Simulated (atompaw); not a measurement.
# Pseudopotential generation for promethium: PAW (atompaw), PBEsol, scalar-relativistic.

| Property | Result |
| --- | --- |
| Element | Pm |
| Generator | atompaw 4.2.0.5 |
| Type | PAW |
| Functional | PBEsol |
| Relativity | scalar-relativistic |
| Frozen core | [Kr] 4d10 5s2 |
| Valence charge | 13 |
| Reference configuration | 4f5 5p6 5d0 6s1 6p1 |
| Partial waves | 6s (bound); 6s channel at 0.05 Ry; 5p (bound); 6p (bound); 5d (bound, empty); 5d channel at 0.5 Ry; 4f (bound); 4f channel at 0.55 Ry |
| Local potential | bessel scheme, radius 2.85 bohr |
| Core correction | smooth core density matched at 1.85 bohr |
| Augmentation charge | besselshape compensation charge, radius 2.70 bohr; PAW radius 3.00 bohr; waves and projectors: bloechl |

Question: Does this generation succeed?

Answer: No. atompaw 4.2.0.5 stopped with "atompaw: The overlap operator has at least one negative eigenvalue!": the overlap operator built from these waves and projectors is not positive definite.

Time and hardware: the atompaw run behind this lasted 10 s of wall time on one thread (processor not recorded).
